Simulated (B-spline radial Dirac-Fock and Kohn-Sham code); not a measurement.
**Magnetic form factor of the 5f shell of Am⁺**

System: Am⁺ in the configuration [Rn] 5f5 6d2 7s1 (an excited configuration).

These are calculated numbers from an atomic code on a B-spline grid; the model is Dirac-Fock orbitals of the configuration average with a finite nucleus. ⟨j_K⟩ is the integral of the 5f radial density with the spherical Bessel function j_K(4πsr), s = sin θ/λ.

```csv
s (Å⁻¹),⟨j0⟩,⟨j2⟩,⟨j4⟩,⟨j6⟩
0,1.0000,0.0000,0.0000,0.0000
0.07,0.9395,0.0238,0.0003,0.0000
0.08,0.9219,0.0306,0.0005,0.0000
0.1,0.8811,0.0461,0.0011,0.0000
0.13,0.8086,0.0725,0.0029,0.0001
0.16,0.7266,0.1008,0.0060,0.0003
0.2,0.6105,0.1375,0.0124,0.0009
0.26,0.4395,0.1823,0.0269,0.0030
0.32,0.2905,0.2088,0.0452,0.0072
0.4,0.1410,0.2149,0.0706,0.0159
0.5,0.0311,0.1879,0.0955,0.0302
0.63,-0.0207,0.1286,0.1089,0.0489
0.79,-0.0169,0.0608,0.0993,0.0641
0.99,0.0093,0.0118,0.0678,0.0667
1.24,0.0250,-0.0046,0.0299,0.0524
1.56,0.0197,0.0022,0.0043,0.0275
```

Radial moments of the shell: ⟨r²⟩ = 1.738, ⟨r⁴⟩ = 6.015, ⟨r⁶⟩ = 39.53 in powers of bohr.
